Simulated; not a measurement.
Gas-phase electronic energies from the program, PBE0-D4/def2-TZVP geometries. CCSD(T)/CBS adds triple-zeta CCSD(T) − MP2 to the extrapolated MP2 energy (def2 sets, frozen cores). Functionals use def2-TZVPP. Elements past krypton have def2 core potentials. For Ga, Te outer-core shells are correlated without core-valence functions, which leaves a few kJ/mol of doubt a bond. Scalar relativity is left out up to krypton. Each species was taken in one conformer, which may not be the lowest.

Reaction (redistribution): `[OH][GaH2]` + `FC1[SiH2][Te]1` → `[OH][GaH][F]` + `C1[SiH2][Te]1`

```
           level  ΔE (kcal/mol)
         ωB97M-V          -47.0
CCSD(T)/def2-SVP          -48.7
```

(1) What does CCSD(T)/CBS give? (Estimate.)

Largest T1 diagnostic among the species: 0.015.

Answers

(1) The calculation gave: -49.1 kcal/mol. The listed levels differ from it by 2.1, 0.4 kcal/mol.

From r2SCAN to r2SCAN0 (25 % exact exchange), in def2-TZVPP and without D4, ΔE moves by −1.5 kcal/mol. Leaving LDA and LC-ωPBE aside and taking each functional with its dispersion term where it has one, the values, not all of them listed here, spread over 6.3 kcal/mol, from PBE-QIDH to revPBE-D4. LDA lies +2.0 kcal/mol from PBE without D4.

CCSD(T)/CBS has its own doubt, a few kJ/mol and more with outer-core shells, so smaller differences from it don't rank the levels.

Wall times of runs on species here (5 to 7 atoms): revPBE-D4/def2-TZVPP single point (4 runs), 1 to 2.8 s each; PBE0-D4/def2-TZVP vibrational analysis (4 runs), 46 s to 2.4 min each. They ran on 2 threads of Arm Neoverse V1 or Arm Neoverse V2 (where recorded). Some hosts were shared, so the times are rough. The program was a development build.
